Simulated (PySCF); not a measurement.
C4H6O3, SMILES O1COC1(C=O)C. Heavy atoms are numbered as in [CH3:1][C:2]1([CH:3]=[O:4])[O:5][CH2:6][O:7]1. Hydrogens are named by the atom that carries them.

Coordinates come from a B3LYP-D3(BJ)/def2-SVP optimisation. This is a generated structure with no PubChem entry under its InChIKey; it may be hypothetical. The values are those of a single conformer.

Level of theory: PBE/def2-TZVP run with PySCF.

ESP charges are fitted to the potential on shells at 1.4 to 2.0 van der Waals radii. Atomic charges (e), one atom of each kind:

```
atom      meta-Löwdin  Mulliken  ESP fit  Löwdin
--------  -----------  --------  -------  ------
C1 (CH3)        -0.38     -0.35    -0.70   -0.26
C2               0.37      0.40     0.84   -0.45
C3 (CH)          0.24      0.00     0.24   -0.26
O4              -0.34     -0.19    -0.37    0.17
O5              -0.40     -0.31    -0.53    0.20
C6 (CH2)         0.19      0.11     0.41   -0.35
H on C1          0.14      0.13     0.19    0.14
H on C3          0.08      0.07     0.02    0.12
H on C6          0.11      0.09     0.04    0.11
```

Computed Mayer and Wiberg (Löwdin basis) orders of the bonds:
```tsv
bond	Mayer	Wiberg
C1–C2	0.99	1.26
C2–C3	0.86	1.10
C3–O4	2.21	2.80
C2–O5	0.92	1.36
O5–C6	1.04	1.45
C2–O7	0.92	1.36
C6–O7	1.04	1.45
```
